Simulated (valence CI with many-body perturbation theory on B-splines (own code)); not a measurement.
Results of a calculation; reference values are marked as such.
# Sg⁵⁶⁺: magnetic and hyperfine properties of the levels

Method: valence CI with perturbative core correlation (CI+MBPT): four valence electrons over a frozen Dirac-Fock core [Kr] 4d10, a basis of 8 s, 8 p, 9 d, 9 f, 6 g, 3 h, 2 i functions for each j, with the one-electron correlation potential Σ1 (screened to all orders), the two-electron term Σ2, the three-electron term Σ3, Breit, model QED; selected single and double excitations, second order for the rest, scaled by the run's own slope (own B-spline code, finite nucleus).

No measured spectrum was set against this ion. As an estimate, large intervals hold to a few tenths of a per cent, small ones and those within an open d or f shell to about a per cent. Core correlation moves these levels by up to 14000 cm⁻¹, and in measured spectra 5 to 20 % of such shifts remained as error; rates that hang on mixing are uncertain with them. Only levels of the ground parity were solved; by the run's estimate the other parity begins above the list, which can be wrong where configurations are misplaced. The start configuration was taken from a lighter ion of the sequence.

A/g_I is the dipole constant over the nuclear g factor μ/I (μ in nuclear magnetons, uniformly magnetised nucleus), B/Q the quadrupole constant per barn. Both hold the static response of the core; the bare values leave it out. Large factors of s and p1/2 electrons are usually good to 5 to 10 %; those of open d and f shells near neutrality can be off by tens of per cent, and small factors of p3/2, d and f electrons come from cancelling terms and can be off by a factor of two or in sign, in half-filled shells by more. B is blank for J = 1/2, where it vanishes, and for nearly pure S terms. Energies count from the lowest level. Levels with J = 0 are left out.

Levels are named by their leading jj configuration (3d3/2^4 stands for four electrons in 3d with j = 3/2), which in mixed levels can hold well under half, so a name can repeat and another be missing. Letters in brackets count levels of one name in rising energy.

```csv
Level,E (cm⁻¹),g,A/g_I (MHz),A/g_I bare,B/Q (MHz/b),B/Q bare
(4f5/2^4) J=4,0,0.787,23700,23100,-18700,-17000
(4f5/2^4) J=2,54512,0.850,22800,22700,15600,14200
(4f5/2^3 4f7/2) J=5 [a],224900,0.945,18100,18200,-13100,-11900
(4f5/2^3 4f7/2) J=4 [a],255860,0.943,19000,19300,-17100,-15400
(4f5/2^3 4f7/2) J=1 [a],269800,0.272,44600,41900,3570,3190
(4f5/2^3 4f7/2) J=6 [a],274930,0.961,18000,18300,-119,-233
(4f5/2^3 4f7/2) J=7,282220,0.976,17700,18100,13000,11500
(4f5/2^3 4f7/2) J=3 [a],284760,0.940,19200,19500,-16500,-14800
(4f5/2^3 4f7/2) J=8,287080,0.988,17400,17900,26400,23400
(4f5/2^3 4f7/2) J=2 [a],288680,0.782,24600,24100,-7520,-6650
(4f5/2^3 4f7/2) J=3 [b],296170,1.068,13700,14500,19000,17200
(4f5/2^3 4f7/2) J=2 [b],309900,1.279,6890,8760,-7590,-7180
(4f5/2^3 4f7/2) J=5 [b],330790,1.039,15200,15900,3990,3160
(4f5/2^3 4f7/2) J=4 [b],363850,1.101,12900,13900,24500,21800
(4f5/2^3 4f7/2) J=1 [b],389620,1.491,-3710,-1320,6470,5760
(4f5/2^3 4f7/2) J=4 [c],415560,1.068,14300,15100,7020,6180
(4f5/2^3 4f7/2) J=6 [b],417700,1.038,15500,16300,27000,24000
(4f5/2^3 4f7/2) J=5 [c],446570,1.088,14100,15200,41900,37800
(4f5/2^3 4f7/2) J=3 [c],447940,1.125,11800,12900,3960,3390
(4f5/2^3 4f7/2) J=2 [c],448840,1.230,7250,8670,19200,17300
(4f5/2^2 4f7/2^2) J=6 [a],479580,1.016,15200,15600,-7000,-6410
(4f5/2^2 4f7/2^2) J=7 [a],507860,1.043,14800,15500,2580,2120
(4f5/2^2 4f7/2^2) J=8 [a],519770,1.054,14700,15400,13300,11600
(4f5/2^2 4f7/2^2) J=4 [a],526850,0.994,17100,17600,-16700,-14900
(4f5/2^2 4f7/2^2) J=5 [a],529180,1.075,13100,13800,-6230,-5850
(4f5/2^2 4f7/2^2) J=2 [a],535840,0.977,17300,17600,3090,2640
(4f5/2^2 4f7/2^2) J=3 [a],539710,0.959,17800,18000,-12700,-11400
(4f5/2^2 4f7/2^2) J=1 [a],550480,1.004,16800,17400,-2230,-2070
(4f5/2^2 4f7/2^2) J=2 [b],553370,1.318,3700,5460,2000,1790
(4f5/2^2 4f7/2^2) J=9,554860,1.029,15400,16000,38000,34100
(4f5/2^2 4f7/2^2) J=8 [b],560280,1.008,16100,16600,20200,18300
(4f5/2^2 4f7/2^2) J=4 [b],564260,1.199,8330,9580,4350,3540
(4f5/2^2 4f7/2^2) J=5 [b],574260,1.030,15900,16600,-5290,-4760
(4f5/2^2 4f7/2^2) J=6 [b],574630,1.025,15600,16200,275,217
(4f5/2^2 4f7/2^2) J=2 [c],575970,0.722,27900,27300,1480,1570
(4f5/2^2 4f7/2^2) J=4 [c],581040,1.077,12300,12800,16600,15000
(4f5/2^2 4f7/2^2) J=3 [b],585570,1.146,10100,11000,10300,9270
(4f5/2^2 4f7/2^2) J=7 [b],586190,1.032,15700,16400,12100,10900
```

The run behind this needed 4.4 min of wall time on one thread of Intel Xeon at 2.3 GHz. The host was shared, so the time is rough.
